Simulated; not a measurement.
Reactions of `C=C(CC)C(C)C`.

Gas-phase electronic energies from the program, PBE0-D4/def2-TZVP geometries. CCSD(T)/CBS adds triple-zeta CCSD(T) − MP2 to the extrapolated MP2 energy (def2 sets, frozen cores). This one scheme is used for every species. For Br outer-core shells are correlated without core-valence functions, which leaves a few kJ/mol of doubt a bond. Scalar relativity is left out up to krypton. One conformer a species, not always the lowest.

Problem. Order these by ΔE at CCSD(T)/CBS, lowest first. (Best estimate.)
A. `C=C(CC)C(C)C` + HBr → `C=C(Br)CC` + `CCC`
B. `C=C(CC)C(C)C` + `CC(=O)CC=O` → `CCC(=O)CC(C)=O` + `C=CC(C)C`
C. `C=C(CC)C(C)C` + H₂ → `C=C(C)C(C)C` + CH₄
D. `C=C(CC)C(C)C` → `CC/C=C(\C)CC`
E. `C=C(CC)C(C)C` + `[NH2][Al]([F])[F]` → `CC(C)[NH][Al]([F])[F]` + `C=CCC`
F. `C=C(CC)C(C)C` + H₂ → `C=CC(C)C` + `CC`
G. `C=C(CC)C(C)C` → `C[C@@H]1CC[C@@H](C)C1`

Solution. C (-0.73 eV), G (-0.64 eV), F (-0.53 eV), B (-0.32 eV), D (-0.02 eV), A (+0.14 eV), E (+0.41 eV).

Largest T1 diagnostic: 0.015, for `CC(=O)CC=O`.

Wall times of runs on species here: PBE0-D4/def2-TZVP vibrational analysis (10 runs), 0.15 s to 3.9 min each. They ran on 2 to 4 threads of various AMD EPYC, Arm Neoverse and Intel Xeon processors (where recorded). Some shared hosts; development build.
